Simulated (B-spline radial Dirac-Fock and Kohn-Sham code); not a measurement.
**Scattering functions of Pb⁶²⁺**

System: Pb⁶²⁺, [Ar] 3d2.

The run's input, task.json:

```json
{"items": [{
  "Z": 82,
  "q": 62,
  "cfg": [[1, 0, 2], [2, 0, 2], [2, 1, 6], [3, 0, 2], [3, 1, 6], [3, 2, 2]],
  "A": 208,
  "rrms": 5.5012,
  "do": ["scatter"],
  "s": [0.0, 0.06, 0.07, 0.09, 0.11, 0.14, 0.18, 0.23, 0.28, 0.35, 0.44, 0.56, 0.7, 0.87, 1.09, 1.37, 1.72, 2.15, 2.7, 3.38, 4.24, 5.31, 6.65],
  "pz": [0, 0.1, 0.2, 0.3, 0.4, 0.5, 0.6, 0.8, 1.0, 1.2, 1.4, 1.6, 1.8, 2.0, 2.5, 3.0, 4.0, 5.0, 7.0, 10.0, 15.0, 20.0, 30.0, 40.0, 60.0, 100.0],
  "hv_scatter": [1000, 8047.8, 10000, 17479.3, 20000, 50000, 200000, 1000000]
}]}
```

Run with: `python xray_run.py task.json out`

Model: Dirac-Fock densities. Program: a radial atomic solver. f₀ is the Fourier transform of the spherical electron density, S the Waller-Hartree incoherent function, and s = sin θ/λ. The electron scattering factor follows from the Mott-Bethe formula f_e = 0.023934 Å⁻¹·(Z − f₀)/s².

| s (Å⁻¹) | f₀ | S | f_e (Å) |
| --- | --- | --- | --- |
| 0 | 20.000 | 0.000 | – |
| 0.06 | 19.991 | 0.009 | 412.256 |
| 0.07 | 19.988 | 0.012 | 302.898 |
| 0.09 | 19.980 | 0.021 | 183.258 |
| 0.11 | 19.970 | 0.031 | 122.696 |
| 0.14 | 19.951 | 0.050 | 75.769 |
| 0.18 | 19.920 | 0.082 | 45.859 |
| 0.23 | 19.870 | 0.134 | 28.110 |
| 0.28 | 19.807 | 0.197 | 18.986 |
| 0.35 | 19.700 | 0.306 | 12.172 |
| 0.44 | 19.529 | 0.479 | 7.723 |
| 0.56 | 19.245 | 0.764 | 4.789 |
| 0.7 | 18.839 | 1.165 | 3.085 |
| 0.87 | 18.249 | 1.738 | 2.016 |
| 1.09 | 17.356 | 2.583 | 1.302 |
| 1.37 | 16.067 | 3.758 | 0.841 |
| 1.72 | 14.342 | 5.262 | 0.547 |
| 2.15 | 12.258 | 7.006 | 0.361 |
| 2.7 | 9.949 | 8.926 | 0.237 |
| 3.38 | 7.875 | 10.790 | 0.155 |
| 4.24 | 6.318 | 12.514 | 0.101 |
| 5.31 | 5.238 | 14.050 | 0.065 |
| 6.65 | 4.221 | 15.478 | 0.042 |

f₀ starts at the number of electrons, 20, and has fallen to half at s ≈ 2.69 Å⁻¹. The sum of ⟨r²⟩ over the electrons is 0.3364 bohr². For an ion f_e diverges as s goes to zero, because of the net charge.

Values without a named source are computed, but for edge energies of neutral atoms, which are taken from tables.
